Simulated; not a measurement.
Input (CCSD(T)/6-31G):

Input:
```yaml
crystal:
  periodic: [false, false, false]
  atoms:
    - {symbol: Ge, position_ang: [0.06687803, -0.59132990, -0.00140343]}
    - {symbol: O, position_ang: [1.70323732, -0.62966900, -0.36875830]}
    - {symbol: Cl, position_ang: [-0.84841036, 1.54454633, 0.15527826]}
    - {symbol: H, position_ang: [-0.94737056, -1.17697927, -1.04822927]}
    - {symbol: H, position_ang: [-0.39564896, -1.12039959, 1.40347513]}
basis:
  gaussian:
    orbitals: 6-31G
total_charge: -1
magnetization: {spin_polarized: false}
correlation: {method: ccsd_t, electrons: outside_noble_gas}
```

Output:

```
Functional definition: HF
integrals: 0.02 GiB planned
532 factors; integrals over basis functions are off by at most 3.3e-4 eV
mean field: 0.18 GiB planned
mean field evaluation 1: about -71034.2880 eV, gradient 2.8e1 eV
mean field evaluation 2: about -71034.3777 eV, gradient 2.9e1 eV
mean field evaluation 4: about -71036.4609 eV, gradient 1.8e0 eV
mean field evaluation 8: about -71036.4794 eV, gradient 2.7e-1 eV
mean field evaluation 16: about -71034.2891 eV, gradient 2.8e1 eV
mean field -71036.47988776 eV, -2610.5424856196 hartree, gradient 2.9e-6 eV, S^2 0.000000; 0 other end points of the search recorded, 0 dependent functions left out
20 core orbitals not correlated
reference -71036.47988776 eV, -2610.5424856196 hartree; 10, 10 occupied and 25, 25 virtual orbitals, 532 factors
second order -6.54180750 eV of doubles, -0.00000000 eV of singles
coupled cluster: 0.07 GiB planned
cycle   1  -6.39957715 eV  change    1.4e-1 eV  update   1.3e-1
cycle   2  -6.73402123 eV  change   -3.3e-1 eV  update   4.9e-2
cycle   3  -6.85499241 eV  change   -1.2e-1 eV  update   2.6e-2
cycle   4  -6.85416348 eV  change    8.3e-4 eV  update   6.9e-3
cycle   5  -6.85275269 eV  change    1.4e-3 eV  update   2.8e-3
cycle   6  -6.85314557 eV  change   -3.9e-4 eV  update   9.5e-4
cycle   7  -6.85265594 eV  change    4.9e-4 eV  update   3.6e-4
cycle   8  -6.85264807 eV  change    7.9e-6 eV  update   1.2e-4
cycle   9  -6.85272115 eV  change   -7.3e-5 eV  update   4.3e-5
cycle  10  -6.85271645 eV  change    4.7e-6 eV  update   1.5e-5
perturbative correction -0.19671145 eV, -0.0072290124 hartree
Total energy: -71043.52931565 eV, -2610.8015473166 hartree
```
